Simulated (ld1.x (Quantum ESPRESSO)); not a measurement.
Configuration tests for Pa (Z = 91) (TM)

protactinium (Pa), norm-conserving Troullier–Martins (Kleinman–Bylander form), made with ld1.x (Quantum ESPRESSO) 7.5 (PBE, fully relativistic). Core [Xe] 4f14 5d10, reference 5f2 6s2 6p6 6d1 7s1.5 7p0.5. Waves: 6p (bound): rc 1.80 bohr; 6d (bound): rc 3.35 bohr; 5f (bound): rc 1.95 bohr; 6s (bound): rc 2.40 bohr. Local part: the s channel. Core correction: Bessel-smoothed model core inside 1.40 bohr.

Open shells are filled in proportion to 2j + 1 (rel_dist='average').

Occupied shells without a wave of their own: 7p, 7s. They enter only through the test configuration that unscreens the potential, and ld1.x also counts them in the model core charge.

Energies are relative to the spin-unpolarised reference configuration 5f2 6s2 6p6 6d1 7s1.5 7p0.5; without spin polarisation the order of configurations can differ from experiment. Not all tests gave a result: 1 of 7 tests not solved or not reliable.

ld1.x takes every shell without a wave as core, so the model core holds the 7p, 7s electrons as well and exchange and correlation see them twice. This cancels in the reference configuration, but the file is broken for other ones, and its errors say nothing about a proper core correction.

```
    valence configuration  charge  ΔE all-electron (eV)  error AE − PS (meV)
  5f2 6s2 6p6 6d1 7s1 7p0      +1                 5.103                 +713
  5f2 6s2 6p6 6d1 7s0 7p0      +2                16.927                 +492
5f2 6s2 6p6 6d1 7s1.5 7p0    +0.5                 1.185                 +546
  5f2 6s1 6p6 6d1 7s2 7p0      +1                48.838                +3181
  5f2 6s2 6p6 6d1 7s0 7p2       0                 4.733                -1518
  5f2 6s2 6p6 6d0 7s2 7p0      +1                 3.889                +2666
```

Levels in the configuration 5f2 6s2 6p6 6d0 7s2 7p0:

```json
{"level": "5f j=5/2", "all-electron (eV)": "-9.782", "pseudo (eV)": "-6.591"}
{"level": "5f j=7/2", "all-electron (eV)": "-9.062", "pseudo (eV)": "-5.880"}
{"level": "6s j=1/2", "all-electron (eV)": "-52.697", "pseudo (eV)": "-49.394"}
{"level": "6p j=1/2", "all-electron (eV)": "-35.704", "pseudo (eV)": "-32.387"}
{"level": "6p j=3/2", "all-electron (eV)": "-27.444", "pseudo (eV)": "-24.157"}
{"level": "7s j=1/2", "all-electron (eV)": "-9.733", "pseudo (eV)": "-9.077"}
```

These tests converged, but a pseudo level misses the all-electron one widely, so the file describes the atom poorly there or has found another state: 5f2 6s2 6p6 6d1 7s1 7p0: 6p by 2.5 eV; 5f2 6s2 6p6 6d1 7s1.5 7p0: 6p by 2.6 eV; 5f2 6s1 6p6 6d1 7s2 7p0: 6p by 3.5 eV; 5f2 6s2 6p6 6d1 7s0 7p2: 6d by 1.5 eV; 5f2 6s2 6p6 6d0 7s2 7p0: 6p by 3.3 eV.

A Bessel basis up to 400 Ry misses an occupied level by 0.83 Ry, so cutoffs and ghosts were not judged. The potential misses its own reference levels by up to 2.3 eV, so it is not fit for use.

Run time: the run behind this needed 5.6 s (wall time) on one thread (processor not recorded).
